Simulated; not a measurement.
def2 core potentials replace the inner electrons of In. The geometry has C3v symmetry (within 0.05 Å) and had no frequency check at the DFT level, so a distortion to lower symmetry isn't ruled out.

**As7In7H20 nanodot (charge 0, multiplicity 1)**

Level of theory: PBE-D3(BJ)/def2-SVP.

```
Property                                        Value
--------------------------------------  -------------
HOMO                                         -5.64 eV
dipole moment                                  9.81 D
LUMO                                         -2.43 eV
HOMO–LUMO gap                                 3.22 eV
vertical ionisation energy (Delta-SCF)        7.37 eV
total energy                            -462322.65 eV
```

```xyz
34

As    -2.2908     0.6481     0.6481
In    -0.9013    -0.9010     2.2800
In    -0.9013     2.2800    -0.9010
As     0.6481    -2.2904     0.6483
As     0.6481     0.6483    -2.2904
In     2.2798    -0.9011    -0.9011
In    -4.1046    -0.8416    -0.8416
As    -2.1715    -2.1717    -2.1717
In    -0.8414    -4.1044    -0.8413
In    -0.8414    -0.8413    -4.1044
As     0.8142     0.8142     3.6427
As     0.8142     3.6427     0.8142
In     2.5447     2.5443     2.5443
As     3.6430     0.8140     0.8140
H     -3.0377     1.5933     1.5933
H     -1.7313    -1.7310     3.5635
H     -1.7313     3.5635    -1.7310
H      1.5935    -3.0370     1.5937
H      1.5935     1.5937    -3.0370
H      3.5632    -1.7314    -1.7314
H     -4.8552     0.3449    -1.8724
H     -4.8552    -1.8724     0.3449
H     -3.0566    -3.0571    -3.0571
H      0.3452    -4.8551    -1.8719
H     -1.8721    -4.8549     0.3452
H      0.3452    -1.8719    -4.8551
H     -1.8721     0.3452    -4.8549
H      0.0354     1.6374     4.6699
H      1.6369     0.0354     4.6702
H      0.0354     4.6699     1.6374
H      1.6369     4.6702     0.0354
H      3.5453     3.5448     3.5448
H      4.6703     0.0351     1.6369
H      4.6703     1.6369     0.0351
```
